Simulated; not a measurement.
Input:

Input:
```yaml
crystal:
  periodic: [false, false, false]
  atoms:
    - {symbol: C, position_ang: [2.77981148, -0.17098900, -0.12584538]}
    - {symbol: C, position_ang: [1.47525238, 0.10703501, -0.78958576]}
    - {symbol: C, position_ang: [0.57267266, 0.98195761, 0.03567608]}
    - {symbol: C, position_ang: [-0.57983380, 0.64179947, 0.60829462]}
    - {symbol: C, position_ang: [-1.28012527, -0.68220952, 0.55241454]}
    - {symbol: C, position_ang: [-2.62571640, -0.59691299, -0.17710491]}
    - {symbol: H, position_ang: [3.66607344, -0.38505881, -0.70733497]}
    - {symbol: H, position_ang: [2.83419652, -0.27144666, 0.94934368]}
    - {symbol: H, position_ang: [1.65775165, 0.58904950, -1.75724323]}
    - {symbol: H, position_ang: [0.96735056, -0.83702599, -1.03201184]}
    - {symbol: H, position_ang: [0.93594580, 1.99444876, 0.18536881]}
    - {symbol: H, position_ang: [-1.10159491, 1.40886173, 1.17569819]}
    - {symbol: H, position_ang: [-1.45530436, -1.03052130, 1.57620508]}
    - {symbol: H, position_ang: [-0.65180871, -1.43629314, 0.07642324]}
    - {symbol: H, position_ang: [-3.27831882, 0.14387486, 0.29012679]}
    - {symbol: H, position_ang: [-2.48310977, -0.30218800, -1.21828921]}
    - {symbol: H, position_ang: [-3.14354781, -1.55778430, -0.16138170]}
basis:
  gaussian:
    orbitals: def2-TZVPD
hamiltonian:
  xc: {name: B2GP-PLYP}
magnetization: {spin_polarized: true, initial_magnetization: 1}
correlation: {electrons: outside_noble_gas}
```

### Question
Which total energy does the run end on?

### Answer
-234.97418 Eh (B2GP-PLYP/def2-TZVPD). The basis has 321 functions.

It need not be the lowest isomer of its formula.
